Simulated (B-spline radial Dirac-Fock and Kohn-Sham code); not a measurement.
## Neutral hassium: differential elastic cross section for electrons at 26.4 keV

Method: relativistic (Dirac) partial waves in the static field of the Dirac-Fock atom with Furness-McCarthy exchange, without polarisation or absorption potentials. Computed with a B-spline atomic structure program.

```tsv
θ (°)	dσ/dΩ (a₀²/sr)	Sherman function
0	524	0.000
10	1.69	0.002
20	0.206	0.009
30	0.0633	-0.022
40	0.0279	-0.060
50	0.0144	-0.027
60	0.00812	0.103
70	0.00485	0.274
80	0.00308	0.365
90	0.00218	0.238
100	0.00183	-0.114
110	0.00187	-0.449
120	0.00217	-0.585
130	0.00261	-0.559
140	0.00310	-0.462
150	0.00355	-0.344
160	0.00392	-0.225
170	0.00416	-0.111
180	0.00424	0.000
```

The total elastic cross section is 2.37 a₀², the first transport cross section 0.0606 a₀² and the second, weighted with (3/2) sin²θ, 0.104 a₀². The mean deflection is ⟨1 − cos θ⟩ = 0.0255, and 0.66 % of the collisions scatter beyond 90°.

On this grid of angles the cross section has a minimum near 100°.

Phase shifts modulo π (rad) for κ = −1 to −5: 1.088, -0.876, 1.112, 0.310, -0.271.
